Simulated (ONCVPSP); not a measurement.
# Plane-wave convergence, ONCV potential for Ac

- Element: actinium (Ac)
- Generator: ONCVPSP 4.0.1
- Type: optimised norm-conserving Vanderbilt (ONCV)
- Functional: PBEsol
- Relativity: scalar-relativistic
- Frozen core: [Xe] 4f14 5d10
- Valence charge: 11
- Reference configuration: 6s2 6p6 6d1 7s2
- Partial waves: 6s+7s: rc 2.60 bohr, ncon 4, nbas 8, qcut 5.4 1/bohr, 2 projectors; 6p: rc 2.55 bohr, ncon 3, nbas 6, qcut 6.6 1/bohr, 2 projectors, debl 1.9 Ha; 6d: rc 4.00 bohr, ncon 4, nbas 8, qcut 3.6 1/bohr, 1 projector; f scattering state at 0.05 Ha: rc 4.10 bohr, ncon 4, nbas 8, qcut 2.6 1/bohr, 1 projector
- Local potential: polynomial inside 2.40 bohr (lpopt 5, dvloc0 1 Ha)
- Core correction: Teter function fitted to the true core (icmod 2), fcfact 0.2

In the f channel the program set the typed energies aside and used 0.000 Ha.

Problem. For each optimised wave give the share of its norm inside rc, the residual kinetic energy above qcut (Ha) and the cutoffs (Ha) for errors of 10, 1, 0.1 and 0.01 mHa per electron.

Solution.

| wave | norm inside rc | residual KE | 10 mHa | 1 mHa | 0.1 mHa | 0.01 mHa |
| --- | --- | --- | --- | --- | --- | --- |
| 6s | 0.960 | 1.0e-07 | 6.7 | 9.0 | 10.8 | 12.3 |
| 7s | 0.086 | 2.0e-07 | 5.4 | 8.4 | 10.6 | 12.3 |
| 6p | 0.824 | 4.8e-08 | 7.8 | 10.9 | 13.4 | 15.3 |
| p projector 2 | 0.143 | 1.7e-08 | 8.6 | 12.2 | 14.9 | 17.0 |
| 6d | 0.686 | 2.6e-07 | 2.6 | 3.8 | 4.7 | 5.4 |
| f projector 1 | 0.904 | 5.6e-02 | 9.7 | 16.3 | 41.8 | not reached |

The occupied waves need 11 Ha and 13 Ha for 1 and 0.1 mHa. 1 of 4 tests not solved or not reliable.

The ONCVPSP run behind this took 6.2 s of wall time on one thread (processor not recorded).
